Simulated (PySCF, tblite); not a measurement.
A set of runs on `[CH2+][CH]C[SiH2]F` [radical]; the geometry of each is named by its level. Settings lines and outputs come from a driver script.

C3H7FSi (charge +1 and doublet state).
Numbering: `[CH2+:1][CH:2][CH2:3][SiH2:4][F:5]` (hydrogens: H6, H7 on C1; H8 on C2; H9, H10 on C3; H11, H12 on Si4)

Step 1: GFN2-xTB geometry optimisation, gas phase (tblite 0.8.0) (from a force-field or distance-geometry start)
```json
{"job": {"kind": "relax", "xc": "GFN2-xTB", "basis": "xTB"}, "charge": 1, "multiplicity": 2}
```
```
step      E/eV     max force
  0    -433.41305    5.776
  1    -434.16278    2.793
  2    -434.46637    1.769
...
 90    -435.21898    0.033
 91    -435.21906    0.021
 92    -435.21910    0.012
 93    -435.21912    0.011
 94    -435.21913    0.010
```

Energy lowered by 41.6 kcal/mol over 94 steps; largest atomic force 0.010 eV/Å at the end. «max force» is the largest atomic force in eV/Å.

Step 2: GFN2-xTB harmonic vibrations, gas phase (tblite 0.8.0) (on the GFN2-xTB geometry)
```json
{"job": {"kind": "ir", "xc": "GFN2-xTB", "basis": "xTB"}, "charge": 1, "multiplicity": 2}
```
```
(table of modes left out)
```

30 modes from 52 to 3123 cm⁻¹ (unscaled, harmonic); zero-point energy 53.5 kcal/mol; all wavenumbers are real at this level.

Step 3: UKS B3LYP, pcH-1 on C F H Si, non-relativistic, mean-field spin-orbit, GIAO (PySCF 2.14.0) (on the GFN2-xTB geometry)
```json
{"job": {"kind": "epr", "basis": "pcH-1"}, "charge": 1, "multiplicity": 2}
```
```
...
E = -507.60424496 Eh   <S^2> = 0.7570 (exact 0.7500)
g shifts (ppm)      1          2          3
  rmc          -148       -148       -148
  gc             -0         43         24
  oz_so         -24        906       2007
  total        -173        801       1883
hyperfine (MHz)  atom isotope    a_iso     a_fc   dipolar eigenvalues
    0   13C      40.41      40.47    -46.80    -45.92     92.71
    1   13C     -14.18     -14.18    -13.55     -7.88     21.43
    2   13C       8.11       8.11    -22.89    -21.12     44.01
    3  29Si     -25.40     -25.45    -39.38     19.11     20.26
    4   19F       5.81       4.95    -36.48    -33.44     69.92
    5    1H     -33.80     -33.80    -22.05     -3.60     25.65
    6    1H     -32.80     -32.81    -20.44     -4.23     24.67
    7    1H      -3.21      -3.21     -6.36     -4.41     10.77
    8    1H      24.99      24.99     -8.04     -4.36     12.40
    9    1H      24.19      24.18    -11.30     -3.14     14.44
   10    1H      15.32      15.32     -3.57      0.09      3.48
   11    1H      60.48      60.48     -3.17     -0.42      3.59
```

⟨S²⟩ 0.757; g_iso 2.0032. rmc, gc and oz_so are the mass-correction, gauge-correction and orbital-Zeeman/spin–orbit parts of the g shift along its three principal axes; a_iso is the isotropic hyperfine coupling and a_fc its Fermi-contact part. The log counts atoms from 0, this text from 1.

Task: CPU time on one thread, Arm Neoverse V2 (aarch64), on a shared host?

Result: Step 3, CPU time: 33 s.

Geometry of the electronic-property runs (GFN2-xTB):
```
atom  x, y, z in Å
C1    -1.7840    0.5436    0.6224
C2    -0.8974   -0.4604    0.3890
C3    -0.0459   -0.5082   -0.7598
Si4    1.7824    0.2797   -0.1897
F5     2.0590   -0.5726    1.1201
H6    -2.5040    0.4807    1.4229
H7    -1.8266    1.4240   -0.0016
H8    -0.8274   -1.2803    1.0937
H9    -0.3559    0.1174   -1.5916
H10    0.2416   -1.5113   -1.0630
H11    1.5096    1.6497    0.1933
H12    2.6497   -0.1629   -1.2618
```

 (This holds for the electronic-property runs.)

One conformer stands for the species.
